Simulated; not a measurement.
Reactions of `CCC(O)=S`.

Program: an electronic-structure code. Geometries: PBE0-D4/def2-TZVP. ΔE: electronic, gas phase. CCSD(T)/CBS is the MP2 limit (def2-TZVPP, def2-QZVPP) plus CCSD(T) − MP2 in def2-TZVPP, frozen cores. This one scheme is used for every species, atoms too. Functionals use def2-TZVPP. Open shells (•) are unrestricted, without spin–orbit coupling. Spin–orbit coupling would lower the free atoms: a little for C, O, S. One conformer a species, not always the lowest.

| reaction | CCSD(T)/CBS(def2) (eV) |
| --- | --- |
| `CCC(O)=S` → `[CH2]` (triplet) + `CC(O)=S` | 4.25 |
| `CCC(O)=S` + NH₃ → `NCC(O)=S` + CH₄ | 0.07 |
| `CCC(O)=S` + `C[NH][Al]([Cl])[Cl]` → `CC[N](C)[Al]([Cl])[Cl]` + `OC=S` | ? |
| `CCC(O)=S` → `C/C(S)=C/O` | ? |
| `CCC(O)=S` → `CCC(=O)S` | -0.36 |
| `CCC(O)=S` + NH₃ → `NC(O)=S` + ethane | ? |
| `CCC(O)=S` → `SC1COC1` | 1.18 |
| `CCC(O)=S` → 3 C• + 6 H• + O• + S• | 44.76 |
| `CCC(O)=S` + tert-butylamine → `CCNC(C)(C)C` + `OC=S` | 0.62 |
| `CCC(O)=S` + H₂S → `OC(=S)S` + ethane | -0.12 |

(1) Fill in the missing values. (Best estimate.)

Largest T1 diagnostic: 0.018, for `OC=S`.

Answers

(1) The program gave: `CCC(O)=S` + `C[NH][Al]([Cl])[Cl]` → `CC[N](C)[Al]([Cl])[Cl]` + `OC=S`: +0.47 eV; `CCC(O)=S` → `C/C(S)=C/O`: +0.39 eV; `CCC(O)=S` + NH₃ → `NC(O)=S` + ethane: -0.53 eV.

Wall-clock times of runs on species here: PBE0-D4/def2-TZVP vibrational analysis (12 runs), 1.7 s to 5.1 min each. They ran on 2 to 4 threads of various AMD EPYC, Arm Neoverse and Intel Xeon processors (where recorded). Some shared hosts; development build.
